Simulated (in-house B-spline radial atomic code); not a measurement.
RPA and G0W0 on BLYP: Ds⁴⁺

Configuration [Rn] 5f14 6d5 7s1, highest spin, mean-field start BLYP. Computed with a B-spline radial code for spherical atoms: all electrons, scalar-relativistic (spin-free one-electron X2C), finite nucleus, each spin shell either full or empty, empty states to l = 9 with an (l + 1/2)⁻⁴ tail; G0W0 by contour deformation at full frequency.

The configuration is carried over from the isoelectronic series.

Without the two-electron picture change, the correlation of inner shells comes somewhat too large for so heavy an element.

RPA overbinds a lone outer s electron by self-correlation, and G0W0 tends to as well.

Command:
```bash
python run_gw.py task.json out
```
Settings (radii: box in bohr, nucleus in fm):
```
Z                        110
electrons                106
configuration            [Rn] 5f14 6d5 7s1
hamiltonian              x2c
method                   b88,lyp
lmax                     9
rms_radius               6.05221
spin_polarised           True
box_radius               11.96
intervals                66
ion_configuration        [Rn] 5f14 6d5
```

Run time, properties included: 45 s on 1 thread of Arm Neoverse N1 (shared host).

Energies (hartree):

| term | value |
| --- | --- |
| mean-field total | -44776.13476 |
| Hartree-Fock functional on these orbitals | -44758.58124 |
| direct second order | -11.766 |
| second-order exchange | 2.8395 |
| SOSEX correction | 2.6937 |

(1) What is the RPA correlation energy, and what remains with SOSEX?

Quasi-particle levels (eV):

```csv
level,occupied,mean field,Σx - vxc,Σc,QP weight,G0W0
7s up,yes,-47.66,-4.54,?,?,?
6d up,yes,-50.96,-7.36,-0.33,0.947,-58.66
6p down,yes,-100.06,-9.34,0.26,0.922,-109.15
6d down,no,-47.43,8.94,-3.52,0.948,-42.01
```

G0W0 = mean field + (Σx - vxc) + Σc, with Σc (partial-wave tail included) taken at the quasi-particle energy. Only the outer levels were computed. Levels of low weight are left out.

(2) Where does G0W0 put 7s up?

(3) What does it cost to remove one electron (to [Rn] 5f14 6d5) by differences of total energies, each species on its own start (correlation terms add to the Hartree-Fock functional)?

Results:

(1) RPA gives -10.393 hartree (-2.67 eV per electron); RPA + SOSEX gives -7.6994, and the second-order doubles -8.9267 hartree (no singles). SOSEX takes back 26 % of the RPA value.

(2) At -53.74 eV, with Σc = -1.55 eV and a quasi-particle weight of 0.964.

(3) BLYP 52.66 eV, Hartree-Fock functional 51.68 eV, + RPA 53.42 eV, + RPA + SOSEX 52.88 eV, + second order 54.06 eV.
